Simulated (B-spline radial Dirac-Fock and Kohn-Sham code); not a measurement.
**How the binding energies of Hs add up**

System: the Hs atom, [Rn] 5f14 6d8 (an excited configuration); nuclear rms radius 5.9666 fm (A = 269).

Calculated with an atomic code on a B-spline grid, using relaxed Dirac-Fock hole states (ΔSCF) with Breit and QED corrections and a finite nucleus. Correlation energy is missing from these numbers. Energies are counted from the vacuum level. Subshells whose hole state is unreliable or did not converge are left out.

All terms are in eV, carry their sign (relaxation lowers the binding energy) and add up to the binding energy; ⟨r⟩ is the mean radius of the orbital in the initial state.

```
subshell  −ε (Koopmans)  relaxation    Gaunt  retardation  self-energy  vacuum polarisation  binding energy  ⟨r⟩ (bohr)
      1s       174479.2     -127.70  -949.78        92.06      -684.17               223.43        173033.0       0.011
      2s        35046.8      -77.35  -128.00        10.78      -127.02                41.48         34766.7       0.043
   2p1/2        34004.7      -84.89  -211.77        16.31       -24.23                 8.99         33709.1       0.034
   2p3/2        25166.2      -74.19  -119.24        31.37       -11.56                -1.09         24991.5       0.047
      3s         9389.0      -46.49   -27.52         2.55       -29.58                 9.98          9297.9       0.114
   3p1/2         8900.8      -48.69   -44.24         2.61        -6.49                 2.43          8806.4       0.106
   3p3/2         6766.0      -42.81   -24.26         6.73        -3.37                -0.35          6701.9       0.128
   3d3/2         6019.1      -47.28   -19.00         2.01         1.50                -0.39          5955.9       0.110
   3d5/2         5639.9      -45.56   -13.51         2.18         0.62                -0.35          5583.2       0.116
      4s         2671.9      -25.16    -7.01         0.66        -8.36                 2.85          2634.9       0.245
   4p1/2         2437.8      -25.59   -11.30         0.61        -1.71                 0.68          2400.5       0.241
   4p3/2         1832.8      -22.47    -5.51         1.74        -0.87                -0.12          1805.6       0.281
   4d3/2         1469.7      -23.11    -3.56         0.31         0.45                -0.12          1443.6       0.273
   4d5/2         1367.7      -22.31    -2.16         0.37         0.22                -0.11          1343.7       0.285
   4f5/2          890.6      -23.86    -0.40        -0.13         0.46                -0.09           866.6       0.265
   4f7/2          861.4      -23.42     0.24        -0.11         0.35                -0.09           838.4       0.270
      5s          680.7      -12.90    -1.76         0.15        -2.37                 0.81           664.7       0.492
   5p1/2          577.4      -12.63    -2.80         0.12        -0.44                 0.19           561.8       0.502
   5p3/2          411.4      -10.76    -1.18         0.43        -0.21                -0.04           399.6       0.583
   5f5/2          55.12       -7.86     0.18        -0.05         0.08                -0.01           47.46       0.791
   5f7/2          50.36       -7.61     0.29        -0.05         0.06                -0.01           43.04       0.811
      6s          117.7       -5.11    -0.34         0.02        -0.56                 0.19           111.9       1.045
   6p1/2          81.26       -4.57    -0.49         0.01        -0.10                 0.04           76.15       1.128
   6p3/2          48.50       -3.19    -0.14         0.07        -0.03                -0.01           45.20       1.378
      6d           7.16       -1.46     0.01         0.00         0.00                 0.00            5.71       2.276
```

For the deepest level, K (1s), the Breit terms make up -0.496 % of the binding energy, QED -0.266 % and orbital relaxation -0.074 %.
